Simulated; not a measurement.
Final energies of NbF3 in kcal/mol relative to the state "triplet", each level at its own relaxed geometry (unnamed code in def2-TZVP with def2 ECPs; open shells unrestricted; singlets unrestricted at PBE, unrestricted at r2SCAN, unrestricted at B3LYP (VWN5), unrestricted at PBE0). A few starts can't show that the lowest structure is among them.

A dagger marks a broken-symmetry M_S = 0 solution, which mixes the singlet with higher spin states; where it is the zero, the whole column rests on it.

The multiplicity alone is fixed; the levels may sit in different spatial states of the open shells.

The structure taken as zero, at PBE0/def2-TZVP with def2 ECPs:

```xyz
4

Nb    -0.0557    -0.0956    -0.0008
F      1.8063     0.1441     0.0212
F     -0.7565     1.6462    -0.0064
F     -0.9939    -1.6948    -0.0141
```
Charge 0, spin multiplicity 3.

```csv
state,ends at PBE0 as,PBE,r2SCAN,B3LYP (VWN5),PBE0
singlet,"bonds of the start, trigonal planar (C2v)",1.2†,2.6†,1.2†,3.4†
triplet,"bonds of the start, trigonal planar (C2v)",0.0,0.0,0.0,0.0
```

Spin–orbit coupling is left out, which matters for heavy atoms.
singlet at PBE0: With <S²> = 0.73, this M_S = 0 solution mixes singlet and triplet and is not a pure singlet.
